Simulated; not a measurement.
`C[SiH2]C(C)=S`. Charge 0, multiplicity 1.

Z-matrix (Å, degrees):
```
C
Si 1 1.857
H 1 1.093 2 110.2
H 1 1.091 2 110.6 3 120.3
H 1 1.091 2 110.6 3 -120.3
C 2 1.897 1 112.7 3 179.9
H 2 1.492 1 111.6 3 -59.9
H 2 1.492 1 111.6 3 59.8
S 6 1.620 2 119.8 1 -0.4
C 6 1.491 2 117.5 1 179.7
H 10 1.090 6 111.9 2 180.0
H 10 1.096 6 109.9 2 58.1
H 10 1.096 6 109.9 2 -58.1
```

(1) What are the harmonic wavenumbers in cm⁻¹ at PBE0-D4/def2-TZVP (finite differences of forces, unscaled)? (Estimate.)

(2) Is this a minimum?

(3) Give the ideal-gas thermochemistry at 298.15 K and 1 bar (rigid rotor, harmonic oscillator; point group Cs, symmetry number 1).

(4) And at 400, 500, 600, 800 and 1000 K?

Answers

(1) The calculation gave: 27, 126, 145, 148, 268, 310, 318, 496, 552, 673, 691, 756, 881, 882, 915, 939, 984, 1156, 1228, 1280, 1374, 1441, 1443, 1456, 1461, 2194, 2195, 3027, 3058, 3085, 3142, 3143, 3151.

(2) Yes, all 33 modes are real.

(3) Zero-point energy 256.9 kJ/mol; H(298) − E = 280.5 kJ/mol; entropy 372.8 J/(mol·K), of which translation 166.8, rotation 115.1, vibration 90.9; G(298) − E = 169.3 kJ/mol. Modes under 100 cm⁻¹ are hindered rotations or soft bends, so the harmonic entropy is rough.

(4) 
```
T (K)  H − E (kJ/mol)  S (J/mol/K)  G − E (kJ/mol)
  400           294.2        412.1           129.3
  500           310.0        447.3            86.3
  600           327.8        479.6            40.0
  800           367.9        537.2           -61.9
 1000           412.8        587.2          -174.4
```

Wall-clock times of runs on this molecule (13 atoms): PBE0-D4/def2-TZVP relaxation, 52 s; PBE0-D4/def2-TZVP vibrational analysis, 3.2 min. They ran on 4 threads of Arm Neoverse V2 (where recorded). Some hosts were shared, and the program was a development build.
